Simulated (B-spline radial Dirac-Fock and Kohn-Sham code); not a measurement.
ΔSCF core binding energies without Breit or QED terms, calculated with a B-spline atomic structure program.

A sound run for the At atom, configuration [Xe] 4f14 5d10 6s2 6p5: The ground state converged in 11 iterations, with total energy -22909.73760 Ha, virial ratio 1.84858 and highest orbital energy -9.33 eV. ΔSCF binding energies: K (1s) 96285.3 eV, L3 (2p3/2) 14258.6 eV, M5 (3d5/2) 2793.4 eV.

A second run, with one unsound setting: The ground state converged in 11 iterations, with total energy -22909.58004 Ha, virial ratio 1.84858 and highest orbital energy -9.33 eV. ΔSCF binding energies: K (1s) 96285.3 eV, L3 (2p3/2) 14258.7 eV, M5 (3d5/2) 2793.5 eV.

```
iter   energy (Ha)        error
   1   -22908.42615372  2.44e+00
   2   -22909.23743332  1.83e-01
   3   -22909.57518354  4.13e-02
   4   -22909.57940036  1.80e-02
   5   -22909.57997567  1.85e-03
   6   -22909.58002384  9.81e-04
   7   -22909.58003504  2.37e-04
   8   -22909.58003642  3.61e-05
   9   -22909.58003647  6.39e-06
  11   -22909.58003647  1.07e-07
```

Q: Which fault fits the second run best?
A. spline order too low
B. overfilled shell
C. unbound anion
D. tolerance below the noise

A: A. The input had order = 4: order is too low for an accurate radial basis.
